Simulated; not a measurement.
Values are calculated unless marked as measured or tabulated.
Cl2+, 15 electrons, occupied as [He] 2s2 2p5 3s2 3p4 (not the ground configuration).

Level of theory: non-relativistic Kohn-Sham, PBE, spin-polarised, spherical densities, point nucleus; open shells are filled with parallel spins first (a radial shooting solver on a logarithmic mesh with Libxc functionals).

Energy parts (hartree):
total: -451.29812
kinetic: 450.80797
electron-nucleus: -1052.36573
Hartree: 176.50421
exchange-correlation: -26.24457

Orbitals (lengths in bohr, moments of r in powers of bohr; r(90%) holds 90 % of the orbital's charge):
orbital  occ.  eigenvalue (hartree)      <r^4>   <1/r>  r(90%)
1s up       1             -103.2515  0.0003240   16.55   0.163
1s down     1             -103.1546  0.0003228   16.56   0.163
2s up       1             -11.17855    0.09036   3.367   0.679
2s down     1             -11.01675    0.09153   3.352   0.682
2p up       3              -9.09485    0.07691   3.289   0.649
2p down     2              -8.90567    0.07866   3.274   0.653
3s up       1              -1.82696      7.365   1.014    2.04
3s down     1              -1.72023      7.852   1.003    2.07
3p up       3              -1.32561      11.12  0.9138    2.26
3p down     1              -1.22476      12.40  0.8977    2.33

The highest occupied level is 3p down at -33.328 eV. Summed over all electrons, <r^2> = 16.20 bohr^2, which gives a Langevin (diamagnetic) susceptibility term of -12.8 x 10^-6 cm^3/mol. Spin moment in Bohr magnetons: 3. The spin density at the nucleus is -0.190 e/bohr^3 (1s -1.813, 2s 1.312, 3s 0.311), a Fermi contact field of -9.97 T. The electron density at the nucleus is 3244 e/bohr^3. The density falls to 0.001 e/bohr^3 at r = 3.22 bohr. Virial ratio -V/T = 2.00109.

Timing: the calculation behind this took 0.13 s on one thread (processor not recorded).
